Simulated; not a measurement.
Species: Rf+. Configuration: [Rn] 5f14 6d1 7s2 (the NIST ground configuration). Calculated with a radial shooting solver on a logarithmic mesh with Libxc functionals: Dirac Kohn-Sham, PBE, spin-unpolarised, spherical densities, finite nucleus; open shells fill j = l - 1/2 first; Fermi nuclear charge, rms radius 5.95 fm (estimated from 0.836 A^(1/3) + 0.57 fm).

Normalised radial functions P(r) = r R(r) (large component), r in bohr:

r           6p3/2    5f5/2    6d5/2
0.002343   0.0089   0.0000   0.0001
0.003201   0.0151   0.0000   0.0002
0.004373   0.0252   0.0000   0.0004
0.005974   0.0411   0.0001   0.0010
0.008228   0.0655   0.0002   0.0024
0.01124    0.0982   0.0006   0.0054
0.01536    0.1372   0.0017   0.0116
0.02115    0.1727   0.0048   0.0241
0.02889    0.1797   0.0132   0.0458
0.03947    0.1268   0.0339   0.0788
0.05435   -0.0092   0.0829   0.1179
0.07425   -0.1775   0.1785   0.1380
0.1014    -0.2439   0.3351   0.1007
0.1386    -0.0705   0.5208  -0.0164
0.1908     0.2527   0.6162  -0.1580
0.2607     0.3055   0.4344  -0.1690
0.3562    -0.1048  -0.0873   0.0241
0.4905    -0.4923  -0.7477   0.2577
0.6701    -0.2051  -1.1152   0.2311
0.9155     0.5149  -1.0397  -0.0856
1.261      0.9444  -0.6995  -0.4625
1.722      0.8070  -0.3655  -0.6596
2.353      0.4272  -0.1475  -0.6420
3.215      0.1416  -0.0442  -0.4793
4.427      0.0252  -0.0084  -0.2623
6.048      0.0022  -0.0009  -0.1011
8.262      0.0001  0.0000  -0.0234

6p3/2: eigenvalue -37.053 eV, 4 radial nodes at r = 0.0534, 0.149, 0.335, 0.736 bohr, <r> = 1.53 bohr, 90 % of the charge inside 2.22 bohr. 5f5/2: eigenvalue -26.928 eV, 1 radial node at r = 0.341 bohr, <r> = 0.928 bohr, 90 % of the charge inside 1.46 bohr. 6d5/2 (empty): eigenvalue -8.835 eV, 3 radial nodes at r = 0.134, 0.346, 0.854 bohr, <r> = 2.54 bohr, 90 % of the charge inside 3.96 bohr.

The run behind this needed 0.17 s (wall time) on one thread (processor not recorded).
